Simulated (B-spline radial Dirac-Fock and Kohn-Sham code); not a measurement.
**The Cf atom: differential elastic cross section for electrons at 145 eV**

Model: relativistic (Dirac) partial waves in the static field of the Dirac-Fock atom with Furness-McCarthy exchange, without polarisation or absorption potentials. Program: an atomic code on a B-spline grid. Below a few hundred eV the neglected polarisation potential matters, most of all at small angles.

```csv
θ (°),dσ/dΩ (Å²/sr),Sherman function
0,37.3,0.000
0.5,37.2,0.000
1,36.9,0.000
2,35.5,0.000
4,30.6,0.001
8,17.4,0.000
12,7.58,-0.005
16,2.82,-0.028
24,0.469,-0.183
32,0.393,-0.022
45,0.492,0.223
60,0.131,0.455
75,0.172,-0.382
90,0.452,-0.183
105,0.171,-0.088
120,0.141,0.247
135,0.222,0.124
150,0.0425,-0.298
165,0.860,-0.035
180,1.71,0.000
```

The total elastic cross section is 6.59 Å², the first transport cross section 3.30 Å² and the second, weighted with (3/2) sin²θ, 3.25 Å². The mean deflection is ⟨1 − cos θ⟩ = 0.501, and 24 % of the collisions scatter beyond 90°.

On this grid of angles the cross section has minima near 32°, 60°, 120°, 150°, from interference among the few low partial waves with large phase shifts.

Values without a named source are computed, but for edge energies of neutral atoms, which are taken from tables.
